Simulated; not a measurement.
Neutral meitnerium, 109 electrons, occupied as [Rn] 5f14 6d7 7s2 (a chosen configuration; the ground configuration is not known). All-electron calculation, scalar-relativistic Kohn-Sham, PBEsol, spin-polarised, spherical densities, finite nucleus; open shells are filled with parallel spins first (spin-orbit coupling, left out, can overturn this in heavy ions); Fermi nuclear charge, rms radius 6.02 fm (estimated from 0.836 A^(1/3) + 0.57 fm). Program: a radial shooting solver on a logarithmic mesh with Libxc functionals.

Normalised radial functions P(r) = r R(r), r in bohr:

| r | 6p down |
|---|---|
| 0.001888 | 0.0136 |
| 0.002216 | 0.0172 |
| 0.002579 | 0.0216 |
| 0.003027 | 0.0273 |
| 0.003552 | 0.0343 |
| 0.004135 | 0.0426 |
| 0.004853 | 0.0531 |
| 0.005649 | 0.0652 |
| 0.00663 | 0.0803 |
| 0.00778 | 0.0979 |
| 0.009057 | 0.1170 |
| 0.01063 | 0.1390 |
| 0.01237 | 0.1610 |
| 0.01452 | 0.1838 |
| 0.01704 | 0.2039 |
| 0.01984 | 0.2173 |
| 0.02328 | 0.2211 |
| 0.0271 | 0.2104 |
| 0.0318 | 0.1792 |
| 0.03702 | 0.1271 |
| 0.04345 | 0.0483 |
| 0.05099 | -0.0502 |
| 0.05936 | -0.1505 |
| 0.06965 | -0.2430 |
| 0.08109 | -0.2941 |
| 0.09516 | -0.2831 |
| 0.1117 | -0.1900 |
| 0.13 | -0.0316 |
| 0.1526 | 0.1714 |
| 0.1776 | 0.3379 |
| 0.2084 | 0.4106 |
| 0.2426 | 0.3324 |
| 0.2847 | 0.0965 |
| 0.3341 | -0.2230 |
| 0.389 | -0.4849 |
| 0.4565 | -0.5880 |
| 0.5314 | -0.4559 |
| 0.6236 | -0.1011 |
| 0.7318 | 0.3587 |
| 0.852 | 0.7550 |
| 0.9998 | 1.0156 |
| 1.164 | 1.0728 |
| 1.366 | 0.9592 |
| 1.603 | 0.7413 |
| 1.866 | 0.5126 |
| 2.19 | 0.3061 |
| 2.549 | 0.1656 |
| 2.992 | 0.0753 |
| 3.483 | 0.0307 |
| 4.087 | 0.0100 |
| 4.796 | 0.0026 |
| 5.583 | 0.0006 |
| 6.552 | 0.0001 |
| 7.628 | 0.0000 |
| 8.951 | 0.0000 |

6p down: eigenvalue -49.925 eV, 4 radial nodes at r = 0.0471, 0.133, 0.299, 0.647 bohr, <r> = 1.26 bohr, 90 % of the charge inside 1.80 bohr.

Cost: the calculation behind this needed 0.42 s on one thread (processor not recorded).
